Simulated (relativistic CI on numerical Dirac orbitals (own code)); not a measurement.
# Pa18+: sensitivity of the levels to the model

Base calculation: Dirac-Coulomb-Breit CI, orbitals from a KLI potential per configuration, model QED, unscaled Slater integrals.

CI space (outside the closed core [Kr] 4d10 4f14): 5s2.5p6.5d5, 5s2.5p6.5d4.5f, 5s2.5p5.5d6, 5s2.5p6.5d4.6s, 5s.5p6.5d6, 5s2.5p6.5d4.6p, 5s2.5p6.5d3.5f.6s, 5s2.5p6.5d3.6s.6p, 5s2.5p6.5d4.7s, 5s2.5p6.5d3.6s2, 5s2.5p6.5d2.5f.6s2, 5s2.5p6.5d2.6s2.6p, 5s2.5p6.5d2.6s2.7s, 5p6.5d7, 5p5.5d8. Double excitations out of closed p, d and f shells are left out; levels of such configurations are missing from the list, as are those of other unlisted configurations, and high levels can miss mixing partners.

Variants: (1) only the first configuration. Shifts of the energy above 5s2.5p6.5d5 4P_5/2, in cm⁻¹, for the lowest level and the first level of each name with at least 55 % of one term (blank where a level changes its place among those of its configuration and J or its character, or is not in the variant):

| Level | Base | Δ(1) |
| --- | --- | --- |
| 5s2.5p6.5d5 4P_5/2 | 0 | 0 |
| 5s2.5p6.5d5 4D_1/2 | 145411 | +403 |
| 5s2.5p6.5d5 2I_13/2 | 150205 | -926 |
| 5s2.5p6.5d5 2G_7/2 | 167774 | +470 |
| 5s2.5p6.5d5 4F_5/2 | 169573 | -43 |
| 5s2.5p6.5d5 2G_9/2 | 197292 | -2 |
| 5s2.5p6.5d5 2P_3/2 | 224032 | +875 |
| 5s2.5p6.5d5 2H_11/2 | 227937 | -574 |
| 5s2.5p6.5d5 2P_1/2 | 270276 | +1320 |
| 5s2.5p6.5d4.6s 6D_3/2 | 810968 |  |
| 5s2.5p6.5d4.6s 6D_5/2 | 833339 |  |
| 5s2.5p5.5d6 6F°_9/2 | 863330 |  |
| 5s2.5p5.5d6 4H°_13/2 | 878844 |  |

At this charge energies of transitions that change n are usually good to better than 1 %, and those within a shell (Δn = 0) to a few per cent. Terms inside the open d or f shell come out 10 to 20 % too wide with unscaled integrals.

Ionisation energy from the two ground configurations alone: base 422.48 eV. The NIST ASD value (theoretical) is 423 eV.

LS names give the leading component of a level, which can be under half, so a name can repeat, a term be missing and a line seem to break the LS rules.

Cost: of two timed runs behind this, the shorter took 0.07 s of wall time and the longer 1.3 s, on one thread of Intel Xeon 6975P-C (Granite Rapids). The hosts were shared, so the times are rough.
